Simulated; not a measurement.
Consider the substitution at a C–C bond: `C[CH](O)[GaH2]` + `C[O][GeH]([F])[SH]` → `C[O][GeH]([F])[S]C` + `O[CH2][GaH2]`.

Calculated with an electronic-structure code (gas phase, PBE0-D4/def2-TZVP geometries, no zero-point term in ΔE). CCSD(T)/CBS is the MP2 limit (def2-TZVPP, def2-QZVPP) plus CCSD(T) − MP2 in def2-TZVPP, frozen cores. Functionals use def2-TZVPP. For Ga, Ge outer-core shells are correlated without core-valence functions, which leaves a few kJ/mol of doubt a bond. Scalar relativity is left out up to krypton. Each species was taken in one conformer, which may not be the lowest. Close contacts that the SMILES don't draw, and that count in the energies: Ga···O 2.32 Å in `C[CH](O)[GaH2]`.

`C[CH](O)[GaH2]`:

Cartesian coordinates in Å:
```
C 0.807 0.991 -0.599
C -0.019 0.347 0.476
O 0.616 -0.876 1.004
Ga -1.529 -0.867 0.113
H 0.327 1.913 -0.936
H 1.811 1.250 -0.239
H 0.911 0.343 -1.476
H -0.129 1.004 1.339
H 1.200 -1.224 0.322
H -1.387 -1.709 -1.209
H -2.606 -1.172 1.206
```

`C[O][GeH]([F])[SH]`:

```xyz
10

C    -0.373   -0.527   -1.466
O    -0.449   -1.092   -0.172
Ge    0.153   -0.229    1.229
F     1.873   -0.053    1.047
S    -0.597    1.845    1.333
H    -0.761    0.498   -1.487
H     0.657   -0.522   -1.837
H    -0.981   -1.142   -2.131
H    -0.142   -1.109    2.439
H     0.622    2.331    1.044
```

`C[O][GeH]([F])[S]C`:

Z-matrix (Å, degrees):
```
C
O 1 1.416
H 1 1.091 2 107.4
H 1 1.094 2 111.2 3 118.9
H 1 1.095 2 112.1 3 -119.2
Ge 2 1.752 1 120.9 3 171.2
S 6 2.196 2 110.0 1 -55.2
F 6 1.744 2 108.8 1 60.4
H 6 1.529 2 107.5 1 175.1
C 7 1.819 6 98.9 2 160.9
H 10 1.090 7 111.4 6 67.6
H 10 1.090 7 106.0 6 -174.2
H 10 1.088 7 110.8 6 -55.7
```

`O[CH2][GaH2]`:

Z-matrix (Å, degrees):
```
C
Ga 1 1.994
O 1 1.431 2 100.1
H 1 1.096 2 112.8 3 -118.5
H 1 1.096 2 112.7 3 118.4
H 2 1.572 1 119.9 3 -88.1
H 2 1.572 1 119.9 3 88.1
H 3 0.960 1 109.4 2 179.7
```

```json
{"level": "PBE-D4", "ΔE (kJ/mol)": "29.8"}
{"level": "PBE0-D4", "ΔE (kJ/mol)": "24.9"}
{"level": "B2PLYP", "ΔE (kJ/mol)": "24.6"}
{"level": "MP2/def2-TZVPP", "ΔE (kJ/mol)": "28.4"}
{"level": "CCSD/def2-TZVPP", "ΔE (kJ/mol)": "26.4"}
{"level": "CCSD(T)/def2-TZVPP", "ΔE (kJ/mol)": "29.4"}
{"level": "HF/CBS(def2)", "ΔE (kJ/mol)": "8.1"}
{"level": "CCSD/CBS(def2)", "ΔE (kJ/mol)": "24.5"}
```

**Question.** What does CCSD(T)/CBS give? (Best estimate.)

**Answer.** The calculation gave: +27.5 kJ/mol. The listed levels differ from it by 2.3, -2.6, -2.9, 0.9, -1.1, 1.9, -19.4, -3.0 kJ/mol.

Largest T1 diagnostic among the species: 0.013.

From PBE to PBE0 (25 % exact exchange), in def2-TZVPP and without D4, ΔE moves by −4.8 kJ/mol. In def2-TZVPP, CCSD(T) changes the Hartree–Fock value by +20.6 kJ/mol (the triples alone add +3.0 kJ/mol) and MP2 changes it by +19.6 kJ/mol.

CCSD(T)/CBS has its own doubt, a few kJ/mol and more with outer-core shells, so smaller differences from it don't rank the levels.

Wall times of runs on species here (8 to 13 atoms): PBE-D4/def2-TZVPP single point (4 runs), 1.6 to 4.6 s each on 2 threads, plus one NVIDIA H100 GPU for one of the runs; PBE0-D4/def2-TZVPP single point (4 runs), 1.9 to 7 s each on 2 threads, plus one NVIDIA H100 GPU for one of the runs; MP2/def2-QZVPP single point (4 runs), 8.5 to 20 s each on 2 threads, plus one NVIDIA H100 GPU for 3 of the runs; CCSD(T)/def2-TZVPP single point (4 runs), 9 to 33 s each on 2 threads, plus one NVIDIA H100 GPU for 3 of the runs; PBE0-D4/def2-TZVP relaxation (4 runs), 20 s to 1.8 min each on 2 threads, plus one NVIDIA H100 GPU for 3 of the runs; PBE0-D4/def2-TZVP vibrational analysis (2 runs), 64 to 75 s each on 2 threads, plus one NVIDIA H100 GPU for one of the runs. They ran on AMD EPYC 7R13 or Intel Xeon Platinum 8488C. The hosts and some GPUs were shared with other jobs. The program was a development build.
